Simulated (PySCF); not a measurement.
# At+: excitation energy

At+ [Xe] 4f14 5d10 6s2 6p4 (3P) → At+ [Xe] 4f14 5d10 6s1 6p5 (3P), as a difference of total energies. Computed with PySCF 2.14 in aug-cc-pwCVTZ-DK3 (11s10p8d5f1g, 125 functions), with scalar relativity by spin-free X2C-1e. Correlated levels: valence: [Xe] 4f14 5d10 frozen; valence and next inner shell: [Kr] 4d10 4f14 frozen. The calculations carry no spin-orbit coupling.

| method | excitation energy (eV) |
| --- | --- |
| UHF | 14.242 |
| PBE | 13.317 |
| r2SCAN | 13.518 |
| MP2 (valence) | 13.377 |
| SCS-MP2 (valence) | 13.248 |
| MP2 (valence and next inner shell) | 13.316 |
| SCS-MP2 (valence and next inner shell) | 13.171 |

Problem. Estimate what LDA gives.

Solution. 13.405 eV, closest to MP2 (valence) among the rows shown.

Problem. Estimate what PBE0 gives.

Solution. 13.585 eV, closest to r2SCAN among the rows shown.

Spin-orbit coupling is strong in these open shells (close to jj coupling). The scalar numbers leave it out and a first-order estimate fails, so it can dominate the gap to the real levels.
